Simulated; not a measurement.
Na, charge +1, singlet.

Input for the program:
Input:
```yaml
crystal:
  periodic: [false, false, false]
  atoms:
    - {symbol: Na, position_ang: [0.00000000, 0.00000000, 0.00000000]}
basis:
  gaussian:
    orbitals: cc-pVTZ
hamiltonian:
  xc: pbe0
total_charge: 1
```

Task: What does this run give for the number of basis functions, total energy?

Result: 
```json
{
 "number_of_basis_functions": "34",
 "total_energy": "-161.9866 Eh"
}
```
